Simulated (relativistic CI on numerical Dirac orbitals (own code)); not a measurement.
**Electric-dipole transitions in Og59+**

Calculated at this level of theory: Dirac-Coulomb-Breit CI, KLI orbitals optimised for each configuration, a model potential for QED, unscaled Slater integrals (own radial code, finite nucleus).

Configuration list (outside the closed core [Ar] 3d10): 4s²4p⁶4d¹⁰4f¹³, 4s²4p⁶4d⁹4f¹⁴, 4s²4p⁶4d¹⁰4f¹²5s, 4s²4p⁶4d¹⁰4f¹¹5s², 4s²4p⁵4d¹⁰4f¹⁴, 4s²4p⁶4d¹⁰4f¹²5p, 4s²4p⁶4d¹⁰4f¹¹5s5p, 4s²4p⁶4d⁹4f¹³5s, 4s²4p⁶4d⁹4f¹²5s², 4s²4p⁶4d¹⁰4f¹²5d, 4s²4p⁶4d⁸4f¹⁴5s, 4s²4p⁶4d¹⁰4f¹¹5s5d, 4s4p⁶4d¹⁰4f¹⁴, 4s²4p⁶4d⁹4f¹³5p, 4s²4p⁶4d¹⁰4f¹²5f, 4s²4p⁶4d⁸4f¹⁴5p. Levels of other configurations are missing.

```
λ vac (Å)                         Lower                           Upper   A (s⁻¹)  E lower (eV)  E upper (eV)
   17.677     4s²4p⁶4d¹⁰4f¹³ ²F°5/2 [2]        4s²4p⁶4d⁹4f¹⁴ ²D3/2 [52]  9.64e+12         51.10        752.49
   20.818   4s²4p⁶4d¹⁰4f¹²5s ²H11/2 [4]    4s²4p⁶4d⁹4f¹³5s ²G°9/2 [111]  1.02e+13        477.63       1073.19
   20.895    4s²4p⁶4d¹⁰4f¹²5s ²F7/2 [6]    4s²4p⁶4d⁹4f¹³5s ²D°5/2 [110]  7.78e+12        479.47       1072.83
   20.921   4s²4p⁶4d¹⁰4f¹²5s ⁴H13/2 [3]    4s²4p⁶4d⁹4f¹³5s ⁴G°11/2 [97]  8.37e+12        475.04       1067.66
   20.952    4s²4p⁶4d¹⁰4f¹²5s ⁴F9/2 [5]    4s²4p⁶4d⁹4f¹³5s ⁴D°7/2 [100]  6.25e+12        477.77       1069.52
   21.271     4s²4p⁶4d¹⁰4f¹³ ²F°7/2 [1]        4s²4p⁶4d⁹4f¹⁴ ²D5/2 [24]  5.43e+12          0.00        582.88
   21.319   4s²4p⁶4d¹⁰4f¹²5s ⁴H9/2 [11]    4s²4p⁶4d⁹4f¹³5s ⁴G°7/2 [157]  5.61e+12        526.16       1107.74
   21.338  4s²4p⁶4d¹⁰4f¹²5s ⁴H11/2 [10]    4s²4p⁶4d⁹4f¹³5s ²G°9/2 [156]  4.51e+12        526.09       1107.13
   21.595    4s²4p⁶4d¹⁰4f¹²5s ²D5/2 [7]     4s²4p⁶4d⁹4f¹³5s ²D°5/2 [94]  6.71e+12        487.45       1061.57
   21.714    4s²4p⁶4d¹⁰4f¹²5s ⁴F9/2 [5]     4s²4p⁶4d⁹4f¹³5s ⁴F°9/2 [90]  5.64e+12        477.77       1048.77
   21.727    4s²4p⁶4d¹⁰4f¹²5s ²F7/2 [6]     4s²4p⁶4d⁹4f¹³5s ²F°7/2 [91]  5.03e+12        479.47       1050.11
   21.770   4s²4p⁶4d¹⁰4f¹²5s ²H11/2 [4]    4s²4p⁶4d⁹4f¹³5s ²H°11/2 [89]  2.17e+12        477.63       1047.14
   21.789   4s²4p⁶4d¹⁰4f¹²5s ⁴H13/2 [3]    4s²4p⁶4d⁹4f¹³5s ⁴H°13/2 [86]  2.89e+12        475.04       1044.05
   22.615  4s²4p⁶4d¹⁰4f¹²5s ²I13/2 [18]  4s²4p⁶4d¹⁰4f¹²5p ²I°13/2 [133]  4.86e+12        539.36       1087.59
   22.710    4s²4p⁶4d¹⁰4f¹²5s ⁴F9/2 [5]   4s²4p⁶4d¹⁰4f¹²5p ⁴G°11/2 [67]  5.37e+12        477.77       1023.72
   22.713  4s²4p⁶4d¹⁰4f¹²5s ⁴H11/2 [10]  4s²4p⁶4d¹⁰4f¹²5p ⁴H°11/2 [105]  3.90e+12        526.09       1071.96
   22.719   4s²4p⁶4d¹⁰4f¹²5s ⁴P5/2 [16]   4s²4p⁶4d¹⁰4f¹²5p ⁴D°7/2 [126]  6.86e+12        537.94       1083.67
   22.721   4s²4p⁶4d¹⁰4f¹²5s ⁴H13/2 [3]   4s²4p⁶4d¹⁰4f¹²5p ⁴H°13/2 [66]  3.32e+12        475.04       1020.73
   22.731    4s²4p⁶4d¹⁰4f¹²5s ²D5/2 [7]    4s²4p⁶4d¹⁰4f¹²5p ²F°7/2 [78]  6.34e+12        487.45       1032.88
   22.758  4s²4p⁶4d¹⁰4f¹²5s ²I11/2 [19]  4s²4p⁶4d¹⁰4f¹²5p ²I°11/2 [127]  4.97e+12        539.62       1084.41
   22.816   4s²4p⁶4d¹⁰4f¹²5s ²G9/2 [13]  4s²4p⁶4d¹⁰4f¹²5p ⁴G°11/2 [109]  6.30e+12        529.43       1072.83
   22.829   4s²4p⁶4d¹⁰4f¹²5s ²H11/2 [4]   4s²4p⁶4d¹⁰4f¹²5p ⁴H°13/2 [66]  2.58e+12        477.63       1020.73
   22.846   4s²4p⁶4d¹⁰4f¹²5s ²H9/2 [23]  4s²4p⁶4d¹⁰4f¹²5p ²I°11/2 [174]  7.43e+12        579.80       1122.50
   22.857   4s²4p⁶4d¹⁰4f¹²5s ⁴H13/2 [3]   4s²4p⁶4d¹⁰4f¹²5p ⁴I°15/2 [62]  7.46e+12        475.04       1017.47
   22.858  4s²4p⁶4d¹⁰4f¹²5s ⁴H11/2 [10]   4s²4p⁶4d¹⁰4f¹²5p ⁴I°13/2 [99]  7.47e+12        526.09       1068.51
   22.923  4s²4p⁶4d¹⁰4f¹²5s ²I13/2 [18]  4s²4p⁶4d¹⁰4f¹²5p ²K°15/2 [119]  7.40e+12        539.36       1080.24
   22.933    4s²4p⁶4d¹⁰4f¹²5s ²F7/2 [6]    4s²4p⁶4d¹⁰4f¹²5p ²D°5/2 [65]  4.37e+12        479.47       1020.10
   22.970   4s²4p⁶4d¹⁰4f¹²5s ²H11/2 [4]   4s²4p⁶4d¹⁰4f¹²5p ²H°11/2 [61]  2.86e+12        477.63       1017.39
   22.976    4s²4p⁶4d¹⁰4f¹²5s ⁴F9/2 [5]   4s²4p⁶4d¹⁰4f¹²5p ²H°11/2 [61]  2.01e+12        477.77       1017.39
   23.040   4s²4p⁶4d¹⁰4f¹²5s ²H11/2 [4]    4s²4p⁶4d¹⁰4f¹²5p ²G°9/2 [59]  3.82e+12        477.63       1015.76
```

Terms are leading LS components. Brackets give the number of a level in order of energy, since labels repeat. The list gives strong lines, with weight on those to low levels, without lines whose two gauges differ by over a factor of 2.5, among the lowest 200 of 1940 levels, so that lines to higher ones, which can be the strongest, are missing. Levels whose partners in the same complex of configurations lie outside the list can be far off, and so can their lines. Rates are taken at the computed energies, electric ones in the length gauge.

At this charge energies of transitions that change n are usually good to better than 1 %, and those within a shell (Δn = 0) to a few per cent.

(1) From the table, what is the radiative lifetime of 4s²4p⁶4d¹⁰4f¹²5p ⁴H°13/2?

## Answers

(1) The listed rates from this level add up to about 5.91e+12 s⁻¹, 100 % of its decay; with all channels τ = 1.69e-13 s.

LS names give the leading component of a level, which can be under half, so a name can repeat, a term be missing and a line seem to break the LS rules.

The calculation behind this took 1.6 s of wall time on one thread (processor not recorded).
